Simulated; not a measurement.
Reactions of H₃InS (`[SH][InH2]`).

Program: an electronic-structure code. Geometries: PBE0-D4/def2-TZVP. ΔE: electronic, gas phase. CCSD(T)/CBS adds triple-zeta CCSD(T) − MP2 to the extrapolated MP2 energy (def2 sets, frozen cores). This one scheme is used for every species. Functionals use def2-TZVPP. Open shells (•) are unrestricted, without spin–orbit coupling. Elements past krypton have def2 core potentials. For Ge, In, Mg outer-core shells are correlated without core-valence functions, which leaves a few kJ/mol of doubt a bond. Scalar relativity is left out up to krypton. One conformer a species, not always the lowest. Close contacts that the SMILES don't draw, and that count in the energies: In···N 2.39 Å in `N[SiH2][NH][InH2]`.

```tsv
reaction	B2PLYP (kcal/mol)	HF/CBS(def2) (kcal/mol)	MP2/CBS(def2) (kcal/mol)	ωB97X-V (kcal/mol)
`[SH][InH2]` + `FC(F)=C(F)C(F)(F)F` → `[F][InH][SH]` + `F/C=C(\F)C(F)(F)F`	-37.5	-37.0	-41.3	-35.2
`[SH][InH2]` → `[InH2]`• + `[SH]`•	79.0	56.2	89.1	83.4
`[SH][InH2]` + `N[SiH2]N` → `N[SiH2][NH][InH2]` + H₂S	13.3	16.6	9.5	11.7
`[SH][InH2]` + `NBS` → `[SH][InH][SH]` + `BN`	-7.2	-8.1	-8.6	-6.0
`[SH][InH2]` + H–F → `[F][InH2]` + H₂S	4.5	3.6	7.9	3.9
`[SH][InH2]` + `C[N]([GeH3])[SiH](O)F` → `C[N]([GeH3])[InH2]` + `O[SiH](F)S`	21.9	27.5	19.8	22.6
`[SH][InH2]` + `C[N](C)[Mg][N](C)C` → `C[N](C)[InH][SH]` + `C[N](C)[MgH]`	8.2	9.8	6.8	7.3
```

Task: Give the CCSD(T)/CBS values in the same order. (Estimate.)

Result: the program gave: -39.2, 84.6, 9.4, -7.9, 6.5, 20.6, 6.9 kcal/mol.

Largest T1 diagnostic: 0.018, for `[InH2]`•.

Wall times of runs on species here (2 to 19 atoms): PBE0-D4/def2-TZVPP single point (20 runs), 0.15 to 12 s each on 2 to 8 threads, plus one NVIDIA H100 GPU for 5 of the runs; PBE0-D4/def2-TZVP vibrational analysis (17 runs), 1.2 s to 4.5 min each on 2 to 8 threads, plus one NVIDIA H100 GPU for 2 of the runs. They ran on various AMD EPYC, Arm Neoverse and Intel Xeon processors (where recorded). Some hosts and some GPUs were shared, so the times are rough. The program was a development build.
